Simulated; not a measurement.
Isolated molecules relaxed with PBE0-D4/def2-TZVP; ΔE leaves out vibrations. CCSD(T)/CBS adds triple-zeta CCSD(T) − MP2 to the extrapolated MP2 energy (def2 sets, frozen cores). DFT in def2-TZVPP. B3LYP here is the variant with VWN-RPA as its local correlation; programs differ in this. For Br outer-core shells are correlated without core-valence functions, which leaves a few kJ/mol of doubt a bond. Scalar relativity is left out up to krypton. One conformer a species, not always the lowest.

Consider the ligand exchange at a B–Br bond: `BBr` + `C=C([SiH3])S` → `BSC(=C)[SiH3]` + HBr.

`BBr`:

Z-matrix (Å, degrees):
```
B
Br 1 1.891
H 1 1.188 2 117.8
H 1 1.188 2 117.8 3 180.0
```

`C=C([SiH3])S`:

Z-matrix (Å, degrees):
```
Si
C 1 1.875
H 1 1.486 2 110.3
H 1 1.486 2 110.3 3 -119.6
H 1 1.484 2 107.7 3 120.2
S 2 1.752 1 115.0 3 59.6
C 2 1.334 1 120.2 3 -120.5
H 6 1.346 2 97.9 1 179.9
H 7 1.084 2 120.6 1 0.0
H 7 1.087 2 122.6 1 -180.0
```

`BSC(=C)[SiH3]`:

Cartesian coordinates in Å:
```
B 2.038 1.146 -0.064
S 0.393 1.717 -0.268
C -0.686 0.326 -0.101
C -1.994 0.556 -0.229
Si -0.059 -1.406 0.240
H 2.879 1.986 -0.152
H 2.296 0.003 0.147
H -2.712 -0.252 -0.137
H -2.392 1.548 -0.426
H 0.674 -1.470 1.529
H 0.829 -1.883 -0.850
H -1.266 -2.270 0.311
```

HBr:

Cartesian coordinates in Å:
```
Br 0.426 0.473 0.314
H -0.426 -0.473 -0.314
```

```json
{"level": "PBE-D4", "ΔE (kJ/mol)": "-26.2", "difference from CCSD(T)/CBS": "-7.0"}
{"level": "r2SCAN-D4", "ΔE (kJ/mol)": "-22.9", "difference from CCSD(T)/CBS": "-3.7"}
{"level": "ωB97X-V", "ΔE (kJ/mol)": "-18.8", "difference from CCSD(T)/CBS": "0.4"}
{"level": "ωB97M-V", "ΔE (kJ/mol)": "-20.8", "difference from CCSD(T)/CBS": "-1.6"}
{"level": "B2PLYP", "ΔE (kJ/mol)": "-17.1", "difference from CCSD(T)/CBS": "2.1"}
{"level": "PBE", "ΔE (kJ/mol)": "-22.1", "difference from CCSD(T)/CBS": "-2.9"}
{"level": "r2SCAN", "ΔE (kJ/mol)": "-21.7", "difference from CCSD(T)/CBS": "-2.5"}
{"level": "PBE0", "ΔE (kJ/mol)": "-20.3", "difference from CCSD(T)/CBS": "-1.1"}
{"level": "B3LYP", "ΔE (kJ/mol)": "-15.4", "difference from CCSD(T)/CBS": "3.8"}
{"level": "MP2/def2-TZVPP", "ΔE (kJ/mol)": "-19.2", "difference from CCSD(T)/CBS": "0.0"}
{"level": "SCS-MP2/def2-TZVPP", "ΔE (kJ/mol)": "-15.8", "difference from CCSD(T)/CBS": "3.4"}
{"level": "CCSD/def2-TZVPP", "ΔE (kJ/mol)": "-16.4", "difference from CCSD(T)/CBS": "2.8"}
{"level": "CCSD(T)/def2-TZVPP", "ΔE (kJ/mol)": "-19.8", "difference from CCSD(T)/CBS": "-0.6"}
{"level": "MP2/def2-QZVPP", "ΔE (kJ/mol)": "-19.0", "difference from CCSD(T)/CBS": "0.2"}
{"level": "MP2/CBS(def2)", "ΔE (kJ/mol)": "-18.7", "difference from CCSD(T)/CBS": "0.5"}
{"level": "CCSD/CBS(def2)", "ΔE (kJ/mol)": "-15.8", "difference from CCSD(T)/CBS": "3.4"}
{"level": "CCSD(T)/CBS", "ΔE (kJ/mol)": "-19.2", "difference from CCSD(T)/CBS": "0"}
```

Largest T1 diagnostic among the species: 0.014.

The D4 term adds −6.4 kJ/mol with B3LYP and −3.6 kJ/mol with PBE0; it sums over pairs of atoms, weighted by their polarisabilities, and B3LYP, whose exchange is more repulsive, gets the larger term. In def2-TZVPP, CCSD(T) changes the Hartree–Fock value by −17.0 kJ/mol (the triples alone add −3.4 kJ/mol) and MP2 changes it by −16.4 kJ/mol.

CCSD(T)/CBS has its own doubt, a few kJ/mol and more with outer-core shells, so smaller differences from it don't rank the levels.

Wall times of runs on species here (2 to 12 atoms): PBE-D4/def2-TZVPP single point (4 runs), 0.55 to 3.5 s each on 2 to 4 threads; r2SCAN-D4/def2-TZVPP single point (4 runs), 1.1 to 7.5 s each on 2 to 4 threads; wB97X-V/def2-TZVPP single point (4 runs), 1.1 to 11 s each on 2 to 4 threads; PBE0-D4/def2-TZVP vibrational analysis (3 runs), 3.5 s to 2.9 min each on 2 threads; CCSD(T)/def2-QZVPP single point (2 runs), 6.5 to 42 s each on 2 threads; CCSD(T)/def2-TZVPP single point (4 runs), 0.89 s to 3.3 min each on 2 to 4 threads. They ran on various AMD EPYC and Arm Neoverse processors (where recorded). Some hosts were shared, and the program was a development build.
